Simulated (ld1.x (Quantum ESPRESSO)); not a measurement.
**Plane-wave convergence, TM potential for La (Z = 57)**

La, norm-conserving Troullier–Martins (Kleinman–Bylander form), made with ld1.x (Quantum ESPRESSO) 7.5 (BLYP, non-relativistic). Core [Kr] 4d10, reference 4f0 5s2 5p6 5d1 6s1.75 6p0.25. Waves: 5s (bound): rc 2.25 bohr; 5p (bound): rc 1.90 bohr; 5d (bound): rc 3.15 bohr; 4f (bound, empty): rc 0.80 bohr. Local part: all-electron potential smoothed inside 2.10 bohr (lloc = -2). Core correction: a·sin(br)/r model core inside 0.40 bohr.

Occupied shells without a wave of their own: 6p, 6s. They enter only through the test configuration that unscreens the potential, and ld1.x also counts them in the model core charge.

The pseudo-atom Hamiltonian at the reference potential is diagonalised in spherical Bessel functions j_l(qr) that vanish at 20 bohr, with q² up to the cutoff. All-electron valence levels (Ry): 5s -2.6425, 6s -0.2540, 5p -1.6420, 6p -0.1022, 5d -0.2747, 4f -0.5765.

**Question.** How do the lowest levels (Ry) of each channel move with the cutoff, and are there ghosts?

**Answer.**

```tsv
cutoff (Ry)	s #1	s #2	s #3	p #1	p #2	p #3	d #1	f #1	f #2	Σ f·Δε (mRy)
8	-2.5541	-0.2438	-0.0039	-1.5719	-0.0958	0.0354	-0.2569	0.0771	0.1831	637.1
15	-2.6327	-0.2536	-0.0055	-1.6066	-0.0984	0.0345	-0.2745	0.0771	0.1828	235.7
25	-2.6373	-0.2544	-0.0057	-1.6391	-0.1015	0.0335	-0.2747	0.0771	0.1827	29.6
35	-2.6421	-0.2552	-0.0058	-1.6401	-0.1017	0.0334	-0.2747	0.0770	0.1827	12.4
50	-2.6424	-0.2553	-0.0058	-1.6417	-0.1018	0.0334	-0.2747	0.0770	0.1826	2.1
70	-2.6425	-0.2553	-0.0058	-1.6419	-0.1018	0.0334	-0.2747	0.0770	0.1825	0.4
400	-2.6425	-0.2553	-0.0058	-1.6420	-0.1018	0.0334	-0.2747	-0.5761	0.0773	0.0
```

Result: no extra level below or beside the all-electron valence levels (s, p, d, f tested); 10 mRy is reached at 40 Ry and 1 mRy at 55 Ry.

The cutoffs count occupied waves only; the empty 4f level needs over 300 Ry at the loose tolerance. ld1.x takes every shell without a wave as core, so the model core holds the 6p, 6s electrons as well and exchange and correlation see them twice. This cancels in the reference configuration, but the file is broken for other ones, and its errors say nothing about a proper core correction. Its largest configuration-test error is -645 meV.

Time and hardware: the calculation behind this took 1.5 s on one thread (processor not recorded).
